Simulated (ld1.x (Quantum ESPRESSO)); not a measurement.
**Pseudopotential generation for Tm: PAW, PBEsol, scalar-relativistic.**

* Element: Tm
* Generator: ld1.x (Quantum ESPRESSO) 7.5
* Type: PAW
* Functional: PBEsol
* Relativity: scalar-relativistic
* Frozen core: [Kr] 4d10 5s2
* Valence charge: 21
* Reference configuration: 4f12 5p6 5d0 6s0 6p0 (charge +3)
* Partial waves: 6s (bound, empty): rcut 1.70, rcutus 2.30 bohr; 6s channel at -0.5 Ry: rcut 1.70, rcutus 2.30 bohr; 5p (bound): rcut 2.15, rcutus 2.40 bohr; 6p (bound, empty): rcut 2.15, rcutus 2.40 bohr; 5d (bound, empty): rcut 2.50, rcutus 3.20 bohr; 5d channel at -1.4 Ry: rcut 2.50, rcutus 3.20 bohr; 4f (bound): rcut 0.80, rcutus 1.05 bohr; 4f channel at -1.55 Ry: rcut 0.80, rcutus 1.05 bohr
* Local potential: all-electron potential smoothed inside 1.85 bohr (lloc = -1)
* Core correction: Bessel-smoothed model core inside 0.90 bohr
* Augmentation charge: BESSEL, radius 0.85 bohr

All-electron outer shells of the reference configuration (PBEsol, scalar-relativistic, ld1.x):

| shell | level (eV) | outermost node (bohr) | outermost maximum (bohr) |
| --- | --- | --- | --- |
| 4d | -205.07 | 0.24 | 0.50 |
| 5s | -83.93 | 0.59 | 1.08 |
| 5p | -56.29 | 0.63 | 1.23 |
| 4f | -35.79 | – | 0.49 |
| 5d | -24.98 | 0.71 | 1.68 |
| 6s | -23.76 | 1.43 | 2.69 |
| 6p | -17.70 | 1.68 | 3.25 |

What the tests gave:

```json
{
 "Configuration tests": "test run stopped at test 2 of 7 (negative rho), 1 before it not solved; not counted: 4f13 5p6 5d0 6s2 6p0 (solver errors, printed error -4845 eV)",
 "Lowest eigenvalue of the overlap operator": "-1.06 (d channel); it is negative, so in a basis up to 400 Ry S is not positive definite and the file is unfit for use"
}
```

The ghost test of this file was not conclusive. Its overlap operator is not positive definite in a basis up to 400 Ry (lowest eigenvalue s -0.03, p -0.18, d -1.06), so the file is unfit for use: the generalised eigenproblem breaks down once the basis is large enough, and its test numbers describe a broken file.

Generation and tests took about 3.6 s on one core of a shared server CPU.
